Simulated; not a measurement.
All-electron atom: the bismuth ion Bi3+ in [Hg].

Method: Dirac Kohn-Sham, PBEsol, spin-unpolarised, spherical densities, finite nucleus; Fermi nuclear charge, rms radius 5.5211 fm; computed with a radial shooting solver on a logarithmic mesh with Libxc functionals.

Energy parts (hartree):
part                       energy
total                 -21567.4093
kinetic                25188.5951
electron-nucleus      -54577.1270
Hartree                 8213.0770
exchange-correlation    -391.9544

Orbitals (lengths in bohr, moments of r in powers of bohr):
| orbital | occ. | eigenvalue (hartree) | <1/r> | <r> | <r^4> | small-component weight |
|---|---|---|---|---|---|---|
| 1s1/2 | 2 | -3323.942 | 103.1 | 0.01580 | 3.336e-07 | 1.00e-01 |
| 2s1/2 | 2 | -597.6033 | 25.56 | 0.06581 | 0.00004754 | 2.32e-02 |
| 2p1/2 | 2 | -574.5440 | 25.53 | 0.05389 | 0.00002791 | 2.33e-02 |
| 2p3/2 | 4 | -489.3527 | 20.24 | 0.06294 | 0.00004567 | 2.05e-02 |
| 3s1/2 | 2 | -145.0162 | 9.371 | 0.1711 | 0.001713 | 7.83e-03 |
| 3p1/2 | 2 | -134.5231 | 9.287 | 0.1616 | 0.001479 | 7.78e-03 |
| 3p3/2 | 4 | -115.4511 | 7.901 | 0.1780 | 0.002123 | 6.94e-03 |
| 3d3/2 | 4 | -98.13210 | 7.802 | 0.1545 | 0.001386 | 6.83e-03 |
| 3d5/2 | 6 | -94.08674 | 7.496 | 0.1595 | 0.001543 | 6.61e-03 |
| 4s1/2 | 2 | -34.06379 | 3.986 | 0.3771 | 0.03722 | 2.71e-03 |
| 4p1/2 | 2 | -29.48957 | 3.878 | 0.3778 | 0.03907 | 2.62e-03 |
| 4p3/2 | 4 | -24.78575 | 3.398 | 0.4126 | 0.05514 | 2.29e-03 |
| 4d3/2 | 4 | -17.31518 | 3.204 | 0.4162 | 0.06291 | 2.09e-03 |
| 4d5/2 | 6 | -16.43696 | 3.096 | 0.4272 | 0.06964 | 2.01e-03 |
| 5s1/2 | 2 | -6.80792 | 1.670 | 0.8316 | 0.8605 | 7.47e-04 |
| 4f5/2 | 6 | -6.73864 | 2.766 | 0.4380 | 0.1013 | 1.65e-03 |
| 4f7/2 | 8 | -6.53679 | 2.725 | 0.4442 | 0.1071 | 1.62e-03 |
| 5p1/2 | 2 | -5.21790 | 1.550 | 0.8848 | 1.146 | 6.59e-04 |
| 5p3/2 | 4 | -4.30831 | 1.373 | 0.9741 | 1.692 | 5.56e-04 |
| 5d3/2 | 4 | -2.08199 | 1.098 | 1.197 | 4.426 | 3.69e-04 |
| 5d5/2 | 6 | -1.96953 | 1.058 | 1.236 | 5.063 | 3.47e-04 |
| 6s1/2 | 2 | -1.47151 | 0.6424 | 2.010 | 29.43 | 1.40e-04 |
| 6p1/2 | 0 | -1.10097 | 0.5531 | 2.310 | 52.57 | 1.06e-04 |
| 6p3/2 | 0 | -0.98349 | 0.4996 | 2.532 | 75.03 | 8.95e-05 |

The highest occupied level is 6s1/2 at -40.042 eV. For comparison, the ionisation energy in NIST's Atomic Spectra Database is 45.4 eV (measured). In exact Kohn-Sham theory the highest level is minus the ionisation energy, but local and semilocal functionals leave it too shallow, through self-interaction and a potential that decays too fast; potentials with the right tail come closer. The density falls to 0.001 e/bohr^3 at r = 3.45 bohr.

Run time: the run behind this took 0.19 s of wall time on one thread (processor not recorded).
